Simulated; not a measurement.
Reactions of F₃H₃SiSn (`F[Si](F)(F)[SnH3]`).

Isolated molecules relaxed with PBE0-D4/def2-TZVP; ΔE leaves out vibrations. CCSD(T)/CBS is the MP2 limit (def2-TZVPP, def2-QZVPP) plus CCSD(T) − MP2 in def2-TZVPP, frozen cores. This one scheme is used for every species. Functionals use def2-TZVPP. B3LYP here is the variant with VWN-RPA as its local correlation; programs differ in this. Elements past krypton have def2 core potentials. For I, Sn outer-core shells are correlated without core-valence functions, which leaves a few kJ/mol of doubt a bond. Scalar relativity is left out up to krypton. Each species was taken in one conformer, which may not be the lowest. Close contacts that the SMILES don't draw, and that count in the energies: Cl···Zn 2.90 Å in `[CH3][Zn][S][Si](Cl)(Cl)Cl`.

```csv
reaction,CCSD(T)/CBS(def2) (eV)
`F[Si](F)(F)[SnH3]` + `[AlH2][SH]` → `[AlH2][S][SnH3]` + `F[SiH](F)F`,-0.63
`F[Si](F)(F)[SnH3]` + H₂O → `O[Si](F)(F)F` + `[SnH4]`,-1.00
`F[Si](F)(F)[SnH3]` + `CCN` → `CC[NH][SnH3]` + `F[SiH](F)F`,0.18
`F[Si](F)(F)[SnH3]` + CH₄ → `C[Si](F)(F)[SnH3]` + H–F,1.54
`F[Si](F)(F)[SnH3]` + `[CH3][Zn][S][Si](Cl)(Cl)Cl` → `[CH3][Zn][S][Si](F)(F)F` + `Cl[Si](Cl)(Cl)[SnH3]`,-0.09
`F[Si](F)(F)[SnH3]` + CH₃NH₂ → `CN[Si](F)(F)F` + `[SnH4]`,-0.64
`F[Si](F)(F)[SnH3]` + HI → `F[Si](F)(F)I` + `[SnH4]`,?
`F[Si](F)(F)[SnH3]` + `C[SiH2]N` → `C[SiH2][NH][SnH3]` + `F[SiH](F)F`,?
`F[Si](F)(F)[SnH3]` + `CC(F)Cl` → `C[C](F)(Cl)[SnH3]` + `F[SiH](F)F`,?
```

Q: Fill in the missing values. (An estimate is asked.)

A: The calculation gave: `F[Si](F)(F)[SnH3]` + HI → `F[Si](F)(F)I` + `[SnH4]`: -0.57 eV; `F[Si](F)(F)[SnH3]` + `C[SiH2]N` → `C[SiH2][NH][SnH3]` + `F[SiH](F)F`: +0.01 eV; `F[Si](F)(F)[SnH3]` + `CC(F)Cl` → `C[C](F)(Cl)[SnH3]` + `F[SiH](F)F`: +0.47 eV.

Largest T1 diagnostic: 0.013, for `[SnH4]`.

Wall-clock times of runs on species here (2 to 13 atoms): PBE0-D4/def2-TZVPP single point (23 runs), 0.15 to 12 s each on 2 to 4 threads, plus one NVIDIA H100 GPU for 2 of the runs; PBE0-D4/def2-TZVP vibrational analysis (20 runs), 0.8 s to 6.9 min each on 2 to 4 threads, plus one NVIDIA H100 GPU for 2 of the runs. They ran on various AMD EPYC, Arm Neoverse and Intel Xeon processors (where recorded). Some hosts and some GPUs were shared, and the program was a development build.
